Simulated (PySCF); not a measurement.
A survey of ²⁹Si NMR shifts

- PBE0/pcSseg-1 with gauge-including orbitals
- GFN2-xTB geometry
- run in PySCF
- one conformer, gas phase, averaged over atoms made equivalent by symmetry, fast rotation or ring inversion, no relativistic terms

Shieldings were converted by a linear fit to measured shifts: ²⁹Si (scatter 8.9 ppm rms, 25.8 ppm with the 6 outliers that the fit left out vs TMS, solution or neat liquid). A few per cent of atoms miss by over 2 rms, more outside the fitted compound classes.

(1) Give the ²⁹Si shifts of `CC[C@H]1COCC(=O)[SiH2]1`, `CC(C=O)(C=O)CC[SiH3]`, `C[C@@H]([SiH3])[Si@@](N)(S)C[SiH3]`, `CCC(=C=O)C[SiH2]OC`.

(2) Match the shifts 31.2, -3.3, -21.9, -37.5, -50.1, -68.1 ppm to `C/C=C(\Cl)SC[SiH3]`, `CS[Si]1(Cl)CCC1`, `CC(=O)O[C@H]1CC[SiH2]C1`, `CCO[C@@H]1C=C[Si@H](O)C1`, `C=CSCC[SiH2]Cl`, `C=CO[C@@H]1COCC[SiH2]1`.

Results:

(1) 
```
                                                         compound                                       environment  δ (ppm)
                                          CC[C@H]1COCC(=O)[SiH2]1  silicon bonded to 2 C, 2 H, in a 6-membered ring    -62.5
                                             CC(C=O)(C=O)CC[SiH3]                          silicon bonded to C, 3 H    -63.8
[CH3:1][C@@H:2]([SiH3:3])[Si@@:4]([NH2:5])([SH:6])[CH2:7][SiH3:8]                  Si4: silicon bonded to 2 C, N, S      7.4
[CH3:1][C@@H:2]([SiH3:3])[Si@@:4]([NH2:5])([SH:6])[CH2:7][SiH3:8]                     Si3: silicon bonded to C, 3 H    -63.2
[CH3:1][C@@H:2]([SiH3:3])[Si@@:4]([NH2:5])([SH:6])[CH2:7][SiH3:8]                     Si8: silicon bonded to C, 3 H    -71.3
                                               CCC(=C=O)C[SiH2]OC                       silicon bonded to C, O, 2 H    -19.5
```

(2) 31.2: CS[Si]1(Cl)CCC1 (silicon bonded to 2 C, Cl, S, in a 4-membered ring); -3.3: CCO[C@@H]1C=C[Si@H](O)C1 (silicon bonded to 2 C, O, H, in a 5-membered ring); -21.9: C=CSCC[SiH2]Cl (silicon bonded to C, Cl, 2 H); -37.5: CC(=O)O[C@H]1CC[SiH2]C1 (silicon bonded to 2 C, 2 H, in a 5-membered ring); -50.1: C=CO[C@@H]1COCC[SiH2]1 (silicon bonded to 2 C, 2 H, in a 6-membered ring); -68.1: C/C=C(\Cl)SC[SiH3] (silicon bonded to C, 3 H).

Time and hardware: 10 timed runs behind this (PBE0/pcSseg-1 NMR shielding; inputs of 16 to 23 atoms) needed 29 s to 1.7 min of wall time each (median 71 s), on one thread of Arm Neoverse N1 or Arm Neoverse V1. The hosts were shared with other jobs, which can slow a run.
